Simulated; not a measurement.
Relaxation of a periodic cell of 17 atoms, H₁₀CO₆ (contents 4 H2O + 1 HCOOH, density as packed 1.07 g/cm³ with natural masses), to a largest force component of 0.3 eV/Å in at most 15 steps.

Level of theory: DFT PBE-D3(BJ), scalar-relativistic, plane waves, PAW. Settings: accuracy low, cutoff 420 eV, k mesh 1x1x1, fermi-dirac smearing 0.02 eV, no spin polarisation.

```xyz
17
Lattice="5.6774 0.0000 0.0000 0.0000 5.6774 0.0000 0.0000 0.0000 5.6774" Properties=species:S:1:pos:R:3:forces:R:3
O 1.226 3.649 1.143 -0.12 -0.60 0.67
H 0.582 4.044 0.537 -0.46 -0.22 0.21
H 1.814 3.143 0.564 -0.01 0.11 0.00
O 1.098 1.979 4.041 -0.23 0.27 -0.01
H 0.465 2.461 3.488 0.34 0.16 -0.23
H 1.959 2.194 3.653 -0.06 0.18 -0.39
O 3.877 3.367 5.167 -0.28 -0.27 -0.02
H 3.845 4.068 4.498 -0.16 0.08 0.46
H 3.926 2.551 4.649 0.11 0.08 0.07
O 4.207 3.366 2.508 -0.12 -0.06 0.01
H 4.753 3.827 3.161 0.38 0.07 -0.45
H 4.530 2.453 2.534 0.12 -0.09 -0.40
O 1.706 -0.027 5.472 0.92 0.70 -0.36
C 2.819 0.685 5.752 -0.50 -1.30 -0.08
O 3.955 0.279 5.630 -0.13 0.78 0.09
H 2.016 -0.904 5.163 0.11 0.04 0.17
H 2.534 1.683 6.105 0.09 0.06 0.26
```

Question: Where does it end, and by what steps?

Answer: It did not converge within its limit. Limits of this set-up: coarse k mesh, low accuracy level. After 14 steps the energy has fallen by 3.185 eV; H11 moved furthest, 1.51 Å.

```
step  energy less start (eV)  largest force component (eV/Å)  accepted
   0                  0.0000                           1.297       yes
   1                 -0.5420                           1.152       yes
   2                 -0.7779                           3.134       yes
   3                 -1.1691                           2.161       yes
   4                 -1.5621                           1.443       yes
   5                 -1.8533                           1.250       yes
   6                 -2.0564                           1.292       yes
   7                 -2.2509                           0.989       yes
   8                 -2.4183                           0.955       yes
   9                 -2.5688                           0.751       yes
  10                 -2.6939                           1.045       yes
  11                 -2.8732                           0.702       yes
  12                 -3.0194                           0.801       yes
  13                 -3.1296                           0.385       yes
  14                 -3.1854                           0.454       yes
```

```xyz
17
Lattice="5.6774 0.0000 0.0000 0.0000 5.6774 0.0000 0.0000 0.0000 5.6774" Properties=species:S:1:pos:R:3
O 0.473 3.615 0.791
H 0.809 3.231 -0.074
H 1.135 4.281 1.056
O 1.052 2.519 4.147
H 0.285 2.344 3.539
H 1.865 2.425 3.631
O 3.764 3.725 4.989
H 4.579 3.959 5.503
H 4.054 3.361 4.117
O 4.510 2.507 2.647
H 4.988 2.989 1.926
H 4.165 1.675 2.196
O 2.278 0.065 5.150
C 2.680 0.745 6.194
O 3.642 0.445 6.910
H 2.916 -0.762 5.012
H 2.115 1.695 6.329
```

The run took 20 s on 1 thread of Arm Neoverse V1, with other jobs on the host, peak memory 0.3 GiB.
